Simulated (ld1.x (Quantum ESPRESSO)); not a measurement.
## titanium PAW: all-electron and pseudo phase curves

```
Element                 : Ti
Generator               : ld1.x (Quantum ESPRESSO) 7.5
Type                    : PAW
Functional              : PBE
Relativity              : fully relativistic
Frozen core             : [Ne]
Valence charge          : 12
Reference configuration : 3s2 3p6 3d2 4s1 4p0 (charge +1)
Partial waves           : 3s (bound): rcut 1.35, rcutus 1.85 bohr; 4s (bound): rcut 1.35, rcutus 1.85 bohr; 3p (bound): rcut 1.45, rcutus 1.85 bohr; 4p (bound, empty): rcut 1.45, rcutus 1.85 bohr; 3d (bound): rcut 1.85, rcutus 2.30 bohr; 3d channel at 0.45 Ry: rcut 1.85, rcutus 2.30 bohr
Local potential         : all-electron potential smoothed inside 1.45 bohr (lloc = -1)
Core correction         : Bessel-smoothed model core inside 1.40 bohr
Augmentation charge     : BG, radius 1.15 bohr
```

Open shells are filled in proportion to 2j + 1 (rel_dist='average').

The phase is arctan(r·u′/u) with u = r·R(r), unwrapped; energies in Ry, scanned from -7 to 5 Ry. A pole is an energy at which the radial function vanishes at the test radius. The pseudo phase is shifted by a multiple of π to meet the all-electron one at the reference energy, and phase errors are pseudo minus all-electron; the curves can meet again beyond the range given. Levels narrower than the energy grid can be missing from the lists of poles.

```tsv
channel	radius (bohr)	reference energy (Ry)	poles, all-electron	poles, pseudo	unbroken range about the reference energy with phases within 0.05 rad	phase error 1 Ry above the reference energy (rad)
s	2.50	-0.76	-5.10, 2.37	-5.10, 2.40	the whole range	+0.001
p1/2	2.50	-0.49	-3.34, 3.30	-3.34, -0.63, 0.42	-0.6 to -0.3	-1.077
p3/2	2.50	-0.48	-3.29, 3.34	-3.29, -0.60, 0.63	-0.6 to -0.3	-0.958
d3/2	2.50	-0.84	-0.51, 4.68	-0.51, 2.78	below 1.1	-0.001
d5/2	2.50	-0.83	-0.50, 4.69	-0.51, 2.78	below 1.2	-0.001
```

The ghost test of this file was not conclusive.

Phases in the d3/2 channel:

```
E (Ry)  all-electron  pseudo
 -7.00         1.414   1.409
 -6.74         1.411   1.406
 -6.48         1.407   1.402
 -6.22         1.403   1.398
 -5.96         1.399   1.394
 -5.70         1.395   1.390
 -5.44         1.391   1.385
 -5.18         1.386   1.380
 -4.92         1.380   1.374
 -4.66         1.374   1.368
 -4.40         1.367   1.361
 -4.14         1.360   1.353
 -3.88         1.352   1.345
 -3.62         1.342   1.335
 -3.36         1.332   1.324
 -3.10         1.319   1.311
 -2.84         1.304   1.296
 -2.58         1.285   1.276
 -2.32         1.261   1.252
 -2.06         1.228   1.220
 -1.80         1.180   1.171
 -1.54         1.098   1.088
 -1.28         0.912   0.901
 -1.02         0.157   0.149
 -0.76        -1.236  -1.236
 -0.50        -1.578  -1.580
 -0.24        -1.710  -1.712
  0.02        -1.794  -1.796
  0.28        -1.870  -1.870
  0.54        -1.953  -1.953
  0.80        -2.059  -2.064
  1.06        -2.217  -2.245
  1.32        -2.480  -2.607
  1.58        -2.929  -3.333
  1.84        -3.513  -4.036
  2.10        -3.955  -4.380
  2.36        -4.210  -4.555
  2.62        -4.360  -4.663
  2.88        -4.456  -4.742
  3.14        -4.522  -4.807
  3.40        -4.572  -4.867
  3.66        -4.611  -4.929
  3.92        -4.642  -4.997
  4.18        -4.669  -5.078
  4.44        -4.692  -5.181
  4.70        -4.714  -5.322
  4.96        -4.733  -5.523
```

Time and hardware: the run behind this took 2.2 s on one thread (processor not recorded).
